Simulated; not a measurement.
Results of a calculation; reference values are marked as such.
Task: All-electron atom: Sg12+ in [Rn] 5f8. Code: a radial shooting solver on a logarithmic mesh with Libxc functionals. Model: scalar-relativistic Kohn-Sham, LDA (Slater exchange, VWN5 correlation), spin-polarised, spherical densities, finite nucleus; open shells are filled with parallel spins first (spin-orbit coupling, left out, can overturn this in heavy ions); Fermi nuclear charge, rms radius 5.97 fm (estimated from 0.836 A^(1/3) + 0.57 fm). Some entries of the table are withheld. Estimate them.

orbital,occ.,eigenvalue (Ry),<r^2> (bohr^2),<r> (bohr)
1s down,1,-12187.09,0.0001704,0.01088
1s up,1,-12187.09,0.0001704,0.01088
2s up,1,-2429.605,0.002496,0.04561
2s down,1,-2429.597,0.002496,0.04561
2p up,3,-1898.606,0.002456,0.04467
2p down,3,-1898.598,0.002456,0.04467
3s up,1,-653.3821,0.01611,0.1184
3s down,1,-653.2737,0.01611,0.1184
3p up,3,-510.4050,0.01855,0.1263
3p down,3,-510.2887,0.01854,0.1263
3d up,5,-412.8893,0.01570,0.1160
3d down,5,-412.7926,0.01569,0.1159
4s up,1,-192.6120,0.07230,0.2531
4s down,1,-192.5326,0.07230,0.2531
4p up,3,-146.1666,0.08874,0.2796
4p down,3,-146.0923,0.08870,0.2796
4d up,5,-109.0264,0.09561,0.2885
4d down,5,-108.9439,0.09553,0.2884
4f up,7,-73.00372,0.08787,0.2757
4f down,7,-72.89098,0.08777,0.2756
5s up,1,-59.51379,0.2829,0.5032
5s down,1,-59.20900,0.2821,0.5024
5p up,3,-44.11206,0.3679,0.5730
5p down,3,-43.75228,0.3671,0.5723
5d up,5,-30.71237,0.4690,0.6443
5d down,5,-30.33285,0.4691,0.6442
6s up,1,-21.47004,1.089,0.9910
6s down,1,-21.20550,1.101,0.9965
5f up,7,-18.07261,0.6652,0.7609
5f down,1,-17.70872,0.6724,0.7645
6p up,3,-16.73763,1.486,1.158
6p down,3,-16.55076,1.507,1.166
6d up,0,(1),2.103,1.376
6d down,0,(2),2.136,1.387
7s up,0,(3),3.518,(4)
7s down,0,(5),3.554,(6)

Result: 
(1) 6d up eigenvalue (Ry): -12.41163
(2) 6d down eigenvalue (Ry): -12.29404
(3) 7s up eigenvalue (Ry): -10.68980
(4) 7s up <r> (bohr): 1.785
(5) 7s down eigenvalue (Ry): -10.62483
(6) 7s down <r> (bohr): 1.794

Cost: the run behind this took 0.44 s (wall time) on one thread (processor not recorded).
